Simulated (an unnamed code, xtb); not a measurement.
## Two conformers of C2H6AlF

Structure a: `C[CH2][AlH][F]`, a singlet. Structure b: `C[CH2][AlH][F]`, a singlet. Both are isolated molecules in the gas phase, relaxed with r2SCAN-D4/def2-SVP.

a (Å):

```xyz
10

C    -3.0707    1.0917   -2.7950
C    -1.9899    0.6045   -1.8216
Al   -0.4977   -0.3951   -2.5805
F    -0.4720   -0.6645   -4.2304
H    -3.8734    1.6464   -2.2803
H    -3.5457    0.2537   -3.3303
H    -2.6547    1.7608   -3.5653
H    -2.4379   -0.0274   -1.0281
H    -1.5601    1.4582   -1.2594
H     0.7212   -0.9898   -1.7622
```

b (Å):

```xyz
10

C    -0.9146    1.2546   -0.3527
C    -1.6120    0.1647   -1.1773
Al   -0.4725   -0.8784   -2.3690
F    -1.1897   -2.0545   -3.3163
H    -1.6192    1.7973    0.2997
H    -0.4265    2.0071   -0.9941
H    -0.1287    0.8384    0.2993
H    -2.4259    0.6016   -1.7888
H    -2.1363   -0.5486   -0.5108
H     1.0961   -0.7226   -2.5334
```

Problem. Estimate E(b) − E(a) at the level CCSD(T)/def2-SVP + ΔMP2/def2-TZVPP.

Solution. Too close to call at this level: CCSD(T)/def2-SVP + ΔMP2/def2-TZVPP gives E(b) − E(a) = +0.002 eV.

Level by level:

| level | geometry | E(b) − E(a) (eV) | departure from the last row (eV) | job, with rough time for the two |
| --- | --- | --- | --- | --- |
| r2SCAN-D4/def2-SVP | r2SCAN-D4/def2-SVP | +0.005 | +0.004 | optimisation, 76 s |
| HF/def2-SVP | r2SCAN-D4/def2-SVP | +0.003 | +0.001 | part of the CCSD(T) run |
| MP2/def2-SVP | r2SCAN-D4/def2-SVP | +0.002 | +0.001 | part of the CCSD(T) run |
| CCSD(T)/def2-SVP | r2SCAN-D4/def2-SVP | +0.003 | +0.001 | single point |
| CCSD(T)/def2-SVP + ΔMP2/def2-TZVPP | r2SCAN-D4/def2-SVP | +0.002 |  | single point, 21 s |

The largest departure from CCSD(T)/def2-SVP + ΔMP2/def2-TZVPP is that of r2SCAN-D4/def2-SVP, 0.004 eV. Levels run at GFN2-xTB geometries aren't shown. The last row adds to CCSD(T) the change of the MP2 difference between the two basis sets, here −0.001 eV.

With harmonic frequencies from r2SCAN-D4/def2-SVP (ideal gas, rigid rotor, one conformer each, 298.15 K, 1 atm): on the last row, ΔE + ΔZPE = −0.001 eV. A mode under 50 cm⁻¹ makes harmonic enthalpies and free energies unreliable, so none is given.

The correlated steps freeze 8 core orbitals. Programs: unnamed code; the last row on 1 thread of Arm Neoverse V2 on a shared host.

The machines were shared with other jobs. The unnamed code was a development build.
